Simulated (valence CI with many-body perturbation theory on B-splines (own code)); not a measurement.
# Db⁷²⁺: E2, M1 decay

Method: configuration interaction combined with many-body perturbation theory (CI+MBPT): five valence electrons over a frozen Dirac-Fock core [Ar] 3d10, radial functions for each j: 9 s, 9 p, 8 d, 6 f, 3 g, 1 h, with the one-electron correlation potential Σ1, the two-electron term Σ2, the three-electron term Σ3, Breit, model QED; selected CI, second order for the rest (own B-spline code, finite nucleus).

The last digits are not significant, and no measured levels were compared; by estimate large intervals hold to a few tenths of a per cent, small ones and those within an open d or f shell to about a per cent. Among the levels kept, up to 560 cm⁻¹ of a level comes from second order outside the variational space, and about a tenth of that is noise between levels of different J, which matters for small intervals.

Lines 1 to 20 of 20 in falling wavelength, among levels below 1362.8 eV, chosen from the decays that carry over 1 % of a level's rate. Wavelengths and rates use the calculated energies. Electric multipoles are in the length gauge, E1 and E2 with the static RPA response of the core. Weak lines are less certain than strong ones. Lines between different terms over intervals too small for the method are left out, as are lines whose strength nearly cancels. The highest levels of a list are the least certain.

Levels are named by their leading jj configuration (3d3/2^4 stands for four electrons in 3d with j = 3/2), which in mixed levels can hold well under half, so a name can repeat and another be missing. Letters in brackets count levels of one name in rising energy.

| λ vac (nm) | Upper | Lower | Type | A (s⁻¹) | Branch % |
| --- | --- | --- | --- | --- | --- |
| 10.01 | (4s^2 4p1/2 4p3/2 4d5/2) J=9/2 | (4s^2 4p1/2 4p3/2 4d3/2) J=7/2 | M1 | 1.09e+07 | 2.1 |
| 1.988 | (4s^2 4p1/2 4p3/2 4d5/2) J=7/2 [a] | (4s^2 4p1/2^2 4d5/2) J=5/2 | M1 | 1.28e+09 | 27.0 |
| 1.958 | (4s^2 4p1/2 4p3/2 4d5/2) J=9/2 | (4s^2 4p1/2^2 4d5/2) J=5/2 | E2 | 2.42e+08 | 47.2 |
| 1.948 | (4s^2 4p1/2 4p3/2 4d3/2) J=5/2 [a] | (4s^2 4p1/2^2 4d3/2) J=3/2 | M1 | 6.93e+08 | 1.4 |
| 1.942 | (4s^2 4p1/2 4p3/2 4d3/2) J=1/2 [a] | (4s^2 4p1/2^2 4d3/2) J=3/2 | M1 | 1.40e+09 | 3.0 |
| 1.941 | (4s^2 4p1/2 4p3/2^2) J=3/2 | (4s^2 4p1/2^2 4p3/2) J=3/2 | M1 | 2.21e+09 | 94.1 |
| 1.941 | (4s^2 4p1/2 4p3/2^2) J=3/2 | (4s^2 4p1/2^2 4p3/2) J=3/2 | E2 | 1.33e+08 | 5.7 |
| 1.939 | (4s^2 4p3/2^3) J=3/2 | (4s^2 4p1/2 4p3/2^2) J=1/2 | M1 | 5.39e+08 | 2.3 |
| 1.920 | (4s^2 4p1/2 4p3/2 4d3/2) J=7/2 | (4s^2 4p1/2^2 4d3/2) J=3/2 | E2 | 2.79e+08 | 2.2 |
| 1.917 | (4s^2 4p1/2 4p3/2^2) J=5/2 | (4s^2 4p1/2^2 4p3/2) J=3/2 | E2 | 4.42e+08 | 13.2 |
| 1.917 | (4s^2 4p1/2 4p3/2^2) J=5/2 | (4s^2 4p1/2^2 4p3/2) J=3/2 | M1 | 3.68e+08 | 10.9 |
| 1.904 | (4s^2 4p3/2^3) J=3/2 | (4s^2 4p1/2 4p3/2^2) J=5/2 | E2 | 7.00e+08 | 2.9 |
| 1.904 | (4s^2 4p3/2^3) J=3/2 | (4s^2 4p1/2 4p3/2^2) J=5/2 | M1 | 5.74e+08 | 2.4 |
| 1.883 | (4s^2 4p1/2 4p3/2^2) J=1/2 | (4s^2 4p1/2^2 4p3/2) J=3/2 | M1 | 1.17e+09 | 76.0 |
| 1.883 | (4s^2 4p1/2 4p3/2^2) J=1/2 | (4s^2 4p1/2^2 4p3/2) J=3/2 | E2 | 3.68e+08 | 23.9 |
| 1.881 | (4s^2 4p3/2^3) J=3/2 | (4s^2 4p1/2 4p3/2^2) J=3/2 | M1 | 2.28e+09 | 9.6 |
| 1.130 | (4s 4p1/2^2 4p3/2 4d3/2) J=5/2 [a] | (4s^2 4p1/2^2 4p3/2) J=3/2 | E2 | 2.01e+09 | 1.1 |
| 1.120 | (4s 4p1/2^2 4p3/2 4d3/2) J=7/2 | (4s^2 4p1/2^2 4p3/2) J=3/2 | E2 | 3.71e+09 | 2.1 |
| 0.9553 | (4s^2 4p3/2^3) J=3/2 | (4s^2 4p1/2^2 4p3/2) J=3/2 | E2 | 4.13e+08 | 1.7 |
| 0.9136 | (4s^2 4p1/2 4p3/2 4f5/2) J=1/2 | (4s^2 4p1/2^2 4p3/2) J=3/2 | E2 | 1.38e+10 | 1.2 |

The run behind this took 3.8 min (wall time) on one thread of Intel Xeon Platinum 8488C (Sapphire Rapids). The host was shared, so the time is rough.
